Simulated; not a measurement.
Gas-phase electronic energies from the program, PBE0-D4/def2-TZVP geometries. CBS: MP2 limit from def2 TZ/QZ plus the TZ coupled-cluster correction, frozen cores. For Br, Ge outer-core shells are correlated without core-valence functions, which leaves a few kJ/mol of doubt a bond. Scalar relativity is left out up to krypton. Each species was taken in one conformer, which may not be the lowest.

`CC(C)[O][Ge][F]` + `Cl[SiH2]Br` → `[F][Ge][Br]` + `CC(C)O[SiH2]Cl`  (redistribution)

| species | MP2/def2-TZVPP energy (Eh) |
| --- | --- |
| `CC(C)[O][Ge][F]` | -2368.77977 |
| `Cl[SiH2]Br` | -3322.72389 |
| `[F][Ge][Br]` | -4748.10057 |
| `CC(C)O[SiH2]Cl` | -943.41842 |

(1) Work out ΔE.

Largest T1 diagnostic among the species: 0.014.

Results:

(1) ΔE = (-4748.10057) + (-943.41842) − (-2368.77977) − (-3322.72389) = -0.01533 Eh = -40.2 kJ/mol. CCSD(T)/CBS gives -43.4 kJ/mol.

In def2-TZVPP, CCSD(T) changes the Hartree–Fock value by +19.1 kJ/mol (the triples alone add +2.7 kJ/mol) and MP2 changes it by +22.4 kJ/mol.

Wall times of runs on species here: PBE0-D4/def2-TZVP vibrational analysis (2 runs), 14 to 38 s each. They ran on 2 to 4 threads of Arm Neoverse V1 (where recorded). Some shared hosts; development build.
